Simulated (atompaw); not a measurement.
**Scattering properties, PAW (atompaw) potential for americium (Am)**

americium, PAW, made with atompaw 4.2.0.5 (PBE, non-relativistic). Core [Xe] 4f14 5d10, reference 5f7 6s2 6p6 6d0 7s2 7p0. Waves: 6s (bound): rc 2.40 bohr; 7s (bound): rc 3.00 bohr; 6p (bound): rc 3.00 bohr; 7p (bound, empty): rc 3.00 bohr; 6d (bound, empty): rc 3.00 bohr; 6d channel at 0.4 Ry: rc 3.00 bohr; 5f (bound): rc 1.40 bohr; 5f channel at 0.55 Ry: rc 1.40 bohr. Local part: ultrasoft scheme with l = 4 at 0.5 Ry, radius 2.95 bohr. Core correction: smooth core density matched at 2.85 bohr. Augmentation charge: besselshape compensation charge, radius 2.90 bohr; PAW radius 3.00 bohr; waves and projectors: custom polynom2 7 10 vanderbiltortho.

The phase is arctan(r·u′/u) with u = r·R(r), unwrapped; energies in Ry, scanned from -5 to 5 Ry. A pole is an energy at which the radial function vanishes at the test radius. The pseudo phase is shifted by a multiple of π to meet the all-electron one at the reference energy, and phase errors are pseudo minus all-electron; the curves can meet again beyond the range given. Levels narrower than the energy grid can be missing from the lists of poles.

```
channel  radius (bohr)  reference energy (Ry)  poles, all-electron  poles, pseudo  unbroken range about the reference energy with phases within 0.05 rad  phase error 1 Ry above the reference energy (rad)
      s           3.01                  -0.24          -2.50, 3.37    -2.51, 0.76                                                            -2.7 to 0.1                                             -1.008
      p           3.01                  -0.10          -1.30, 4.45    -1.30, 4.07                                                              below 4.7                                             -0.002
      d           3.01                  -0.19                 0.74           0.74                                                              below 3.0                                             +0.000
      f           3.01                  -0.68          -0.63, 3.59    -0.63, 4.58                                                              below 1.3                                             +0.000
```

Phases in the f channel:

```json
{"E (Ry)": "-5.00", "all-electron": "1.428", "pseudo": "1.430"}
{"E (Ry)": "-4.76", "all-electron": "1.425", "pseudo": "1.427"}
{"E (Ry)": "-4.52", "all-electron": "1.422", "pseudo": "1.423"}
{"E (Ry)": "-4.28", "all-electron": "1.418", "pseudo": "1.420"}
{"E (Ry)": "-4.04", "all-electron": "1.414", "pseudo": "1.416"}
{"E (Ry)": "-3.80", "all-electron": "1.409", "pseudo": "1.411"}
{"E (Ry)": "-3.56", "all-electron": "1.405", "pseudo": "1.407"}
{"E (Ry)": "-3.32", "all-electron": "1.399", "pseudo": "1.402"}
{"E (Ry)": "-3.08", "all-electron": "1.393", "pseudo": "1.396"}
{"E (Ry)": "-2.84", "all-electron": "1.387", "pseudo": "1.389"}
{"E (Ry)": "-2.60", "all-electron": "1.380", "pseudo": "1.382"}
{"E (Ry)": "-2.36", "all-electron": "1.371", "pseudo": "1.374"}
{"E (Ry)": "-2.12", "all-electron": "1.362", "pseudo": "1.364"}
{"E (Ry)": "-1.88", "all-electron": "1.350", "pseudo": "1.353"}
{"E (Ry)": "-1.64", "all-electron": "1.335", "pseudo": "1.338"}
{"E (Ry)": "-1.40", "all-electron": "1.316", "pseudo": "1.318"}
{"E (Ry)": "-1.16", "all-electron": "1.285", "pseudo": "1.288"}
{"E (Ry)": "-0.92", "all-electron": "1.209", "pseudo": "1.212"}
{"E (Ry)": "-0.68", "all-electron": "-1.270", "pseudo": "-1.270"}
{"E (Ry)": "-0.44", "all-electron": "-1.774", "pseudo": "-1.772"}
{"E (Ry)": "-0.20", "all-electron": "-1.839", "pseudo": "-1.838"}
{"E (Ry)": "0.04", "all-electron": "-1.889", "pseudo": "-1.888"}
{"E (Ry)": "0.28", "all-electron": "-1.943", "pseudo": "-1.943"}
{"E (Ry)": "0.52", "all-electron": "-2.015", "pseudo": "-2.015"}
{"E (Ry)": "0.76", "all-electron": "-2.121", "pseudo": "-2.121"}
{"E (Ry)": "1.00", "all-electron": "-2.299", "pseudo": "-2.293"}
{"E (Ry)": "1.24", "all-electron": "-2.630", "pseudo": "-2.603"}
{"E (Ry)": "1.48", "all-electron": "-3.218", "pseudo": "-3.136"}
{"E (Ry)": "1.72", "all-electron": "-3.830", "pseudo": "-3.723"}
{"E (Ry)": "1.96", "all-electron": "-4.187", "pseudo": "-4.097"}
{"E (Ry)": "2.20", "all-electron": "-4.377", "pseudo": "-4.301"}
{"E (Ry)": "2.44", "all-electron": "-4.489", "pseudo": "-4.421"}
{"E (Ry)": "2.68", "all-electron": "-4.562", "pseudo": "-4.499"}
{"E (Ry)": "2.92", "all-electron": "-4.615", "pseudo": "-4.553"}
{"E (Ry)": "3.16", "all-electron": "-4.656", "pseudo": "-4.592"}
{"E (Ry)": "3.40", "all-electron": "-4.689", "pseudo": "-4.623"}
{"E (Ry)": "3.64", "all-electron": "-4.718", "pseudo": "-4.648"}
{"E (Ry)": "3.88", "all-electron": "-4.744", "pseudo": "-4.668"}
{"E (Ry)": "4.12", "all-electron": "-4.769", "pseudo": "-4.685"}
{"E (Ry)": "4.36", "all-electron": "-4.795", "pseudo": "-4.700"}
{"E (Ry)": "4.60", "all-electron": "-4.821", "pseudo": "-4.714"}
{"E (Ry)": "4.84", "all-electron": "-4.852", "pseudo": "-4.726"}
```

Cost: the atompaw run behind this took 1.8 s (wall time) on one thread (processor not recorded).
